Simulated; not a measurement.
Reactions of `BC([SiH3])B[SiH3]`.

Gas-phase electronic energies from the program, PBE0-D4/def2-TZVP geometries. CCSD(T)/CBS adds triple-zeta CCSD(T) − MP2 to the extrapolated MP2 energy (def2 sets, frozen cores). This one scheme is used for every species. def2 core potentials past Kr. For Mg, Sn outer-core shells are correlated without core-valence functions, which leaves a few kJ/mol of doubt a bond. Each species was taken in one conformer, which may not be the lowest.

Problem. Order these by ΔE at CCSD(T)/CBS, lowest first. (Best estimate.)
A. `BC([SiH3])B[SiH3]` + HCl → `[SiH3]BCl` + `BC[SiH3]`
B. `BC([SiH3])B[SiH3]` + `N[SiH3]` → `[SiH3]BN[SiH3]` + `BC[SiH3]`
C. `BC([SiH3])B[SiH3]` + `[OH][SnH3]` → `[SiH3][O][SnH3]` + `BC(B)[SiH3]`
D. `BC([SiH3])B[SiH3]` + `[OH][Mg][Cl]` → `[SiH3][O][Mg][Cl]` + `BC(B)[SiH3]`
E. `BC([SiH3])B[SiH3]` + `OCF` → `FCOB[SiH3]` + `BC[SiH3]`
F. `BC([SiH3])B[SiH3]` + `CC[SiH2]F` → `F[SiH2]CC[SiH3]` + `BC(B)[SiH3]`
G. `BC([SiH3])B[SiH3]` + `CB(C)C` → `CB(C)C[SiH3]` + `BC(B)[SiH3]`

Solution. D (-136.4 kJ/mol), C (-121.4 kJ/mol), B (-99.7 kJ/mol), E (-88.8 kJ/mol), A (-56.3 kJ/mol), G (-28.6 kJ/mol), F (-1.9 kJ/mol).

Largest T1 diagnostic: 0.014, for `FCOB[SiH3]`.

Wall times of runs on species here: PBE0-D4/def2-TZVP vibrational analysis (15 runs), 1.5 s to 4.9 min each. They ran on 2 to 4 threads of various AMD EPYC, Arm Neoverse and Intel Xeon processors (where recorded), plus one NVIDIA H100 GPU for one of the runs. Some shared hosts and GPUs; development build.
